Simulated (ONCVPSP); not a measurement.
**PBE ONCV dataset for Hf, non-relativistic all-electron reference.**

ONCVPSP 4.0.1 was run on this input:

```
# ATOM AND REFERENCE CONFIGURATION
# atsym  z   nc   nv     iexc    psfile
  Hf 72.00   10    4        4      upf
#
#   n    l    f
    1    0    2.00
    2    0    2.00
    2    1    6.00
    3    0    2.00
    3    1    6.00
    3    2   10.00
    4    0    2.00
    4    1    6.00
    4    2   10.00
    4    3   14.00
    5    0    2.00
    5    1    6.00
    5    2    2.00
    6    0    0.50
#
# PSEUDOPOTENTIAL AND OPTIMIZATION
# lmax
    2
#
#   l,   rc,      ep,       ncon, nbas, qcut
    0    1.75    0.00    4    8    8.40
    1    1.70    0.00    4    8    7.80
    2    2.75    0.00    4    9    5.90
#
# LOCAL POTENTIAL
# lloc, lpopt,  rc(5),   dvloc0
    4    2    1.10    0.00
#
# VANDERBILT-KLEINMAN-BYLANDER PROJECTORs
# l, nproj, debl
    0    2    0.40
    1    2    1.90
    2    1    0.40
#
# MODEL CORE CHARGE
# icmod, fcfact, rcfact
    0    0.00    0.00
#
# LOG DERIVATIVE ANALYSIS
# epsh1, epsh2, depsh
   -4.00    5.00    0.02
#
# OUTPUT GRID
# rlmax, drl
    6.00    0.01
#
# TEST CONFIGURATIONS
# ncnf
    4
# nvcnf
#   n    l    f
    4
    5    0    2.00
    5    1    6.00
    5    2    2.00
    6    0    2.00
#
    4
    5    0    2.00
    5    1    6.00
    5    2    2.00
    6    0    1.00
#
    4
    5    0    2.00
    5    1    6.00
    5    2    2.00
    6    0    0.00
#
    4
    5    0    2.00
    5    1    6.00
    5    2    0.00
    6    0    0.00
#
```

Command:

```bash
oncvpspnr.x < Hf.dat > Hf.out
```

The program printed (shortened: citation, most of the input echo, consistency checks and plot data are left out):

```
ONCVPSP  (Optimized Norm-Conservinng Vanderbilt PSeudopotential)
scalar-relativistic version 4.0.1

#   n    l    f        energy (Ha)
    1    0    2.00    -2.2127434E+03
    2    0    2.00    -3.6160914E+02
    2    1    6.00    -3.4616399E+02
    3    0    2.00    -8.1960361E+01
    3    1    6.00    -7.4855146E+01
    3    2   10.00    -6.1614122E+01
    4    0    2.00    -1.6305121E+01
    4    1    6.00    -1.3376247E+01
    4    2   10.00    -8.0633504E+00
    4    3   14.00    -1.2434071E+00
    5    0    2.00    -2.4254551E+00
    5    1    6.00    -1.6209969E+00
    5    2    2.00    -4.9807428E-01
    6    0    0.50    -4.6957170E-01

Reference configufation results
  iterations    30
  all-electron total energy (Ha)   -1.43244990D+04

Begin loop to  construct optimized pseudo wave functions
and semi-local pseudopoentials for all angular momenta

Calculating optimized projector #   1

 for l=   0

    Fraction of norm inside rc  0.890047
    Optimizing pswf for qcut=   8.40 a_B^-1,  ecut=  35.30 Ha
    Residual kinetic energy error=  4.15D-08 Ha
 ERROR pspot:  first pseudo wave function has node,          program will stop
 ERROR pspot: try changing psp parameters for this l
```

oncvpspnr.x prints “scalar-relativistic version” in its banner although the run is non-relativistic.

The run stopped because the optimised pseudo-wave of the first projector has a node, so the radial equation cannot be inverted for a potential.

The run took about 0.23 s on one core of a shared server CPU.
